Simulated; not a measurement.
Trial structure: CH6F2Si2 (intended: SMILES F[SiH](F)C[SiH3]), torsions set: F1-Si2-C4-Si5 = -120 deg, Si2-C4-Si5-H9 = -60 deg.

```xyz
11

F      2.2121    -0.1880    -1.7061
Si     1.4785     0.3378    -0.2814
F      0.8871     1.9028    -0.4951
C      0.0754    -0.8115     0.1678
Si    -1.5329     0.1370     0.2228
H      2.4697     0.3371     0.8045
H      0.2717    -1.2606     1.1629
H      0.0017    -1.6167    -0.5916
H     -1.4353     1.2021     1.2314
H     -1.7977     0.7344    -1.0946
H     -2.6304    -0.7745     0.5795
```
Charge 0, spin multiplicity 1.

Calculation: PBE0/def2-TZVP, restricted.

After 8 energy evaluations the energy has fallen by 0.372 eV and the intended bonds are there. The end point (C1): first-order saddle, 47i cm⁻¹. The set torsions now read -119, -60°. The lowest imaginary mode moves mainly H8, H7, H10, H9, H6.
Followed downhill from there, the structure relaxes by a further 0.034 eV and now the bonds are those of the previous point (now against before: another conformation, F–Si–C–Si torsions 58/175° against 2/119°). The end point (C1): minimum. The set torsions now read -175, -53°.

Final geometry:
```xyz
11

F      2.6992    -0.4978    -0.9239
Si     1.4882     0.3355    -0.3168
F      1.1849     1.5094    -1.3462
C      0.0042    -0.7353    -0.1375
Si    -1.5650     0.1259     0.4375
H      1.9527     0.9447     0.9447
H      0.2483    -1.5263     0.5814
H     -0.1946    -1.2249    -1.0975
H     -1.2990     0.8875     1.6870
H     -2.0475     1.0674    -0.6038
H     -2.6239    -0.8798     0.7127
```

Bonds are judged by distance (1.2 times the sum of covalent radii, 1.32 for bridging hydrogen, 1.5 where pieces are held stiffly; atoms across a flat four-ring of two O, N, S or halogen bridges, and doubly bridged s-block atoms, are not joined).
